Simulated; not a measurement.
The lead ion Pb2+, configuration [Hg] (the NIST ground configuration). All-electron calculation, non-relativistic Kohn-Sham, PBEsol, spin-polarised, spherical densities, point nucleus; relativity is left out, which matters for an element this heavy. Program: a radial shooting solver on a logarithmic mesh with Libxc functionals.

Normalised radial functions P(r) = r R(r), r in bohr:

| r | 5s | 5d |
|---|---|---|
| 0.0009665 | 0.0479 | 0.0000 |
| 0.001525 | 0.0721 | 0.0000 |
| 0.002425 | 0.1061 | 0.0001 |
| 0.003827 | 0.1478 | 0.0003 |
| 0.006037 | 0.1895 | 0.0010 |
| 0.009526 | 0.2079 | 0.0035 |
| 0.01503 | 0.1586 | 0.0119 |
| 0.0239 | -0.0091 | 0.0379 |
| 0.03771 | -0.2508 | 0.1030 |
| 0.0595 | -0.3156 | 0.2261 |
| 0.09388 | 0.0864 | 0.3428 |
| 0.1481 | 0.4822 | 0.2156 |
| 0.2337 | -0.1381 | -0.2729 |
| 0.3717 | -0.6649 | -0.4769 |
| 0.5864 | 0.5188 | 0.2270 |
| 0.9252 | 1.2275 | 0.9556 |
| 1.46 | 0.5346 | 0.8123 |
| 2.303 | 0.0651 | 0.3104 |
| 3.663 | 0.0014 | 0.0466 |
| 5.779 | 0.0000 | 0.0019 |
| 9.118 | 0.0000 | 0.0000 |

5s: eigenvalue -130.81 eV, 4 radial nodes at r = 0.0235, 0.0876, 0.219, 0.501 bohr, <r> = 0.949 bohr, 90 % of the charge inside 1.35 bohr. 5d: eigenvalue -40.761 eV, 2 radial nodes at r = 0.186, 0.525 bohr, <r> = 1.27 bohr, 90 % of the charge inside 1.91 bohr.

Timing: the calculation behind this took 0.34 s of wall time on one thread of Arm Neoverse N1. The host was shared with other jobs, which can slow a run.
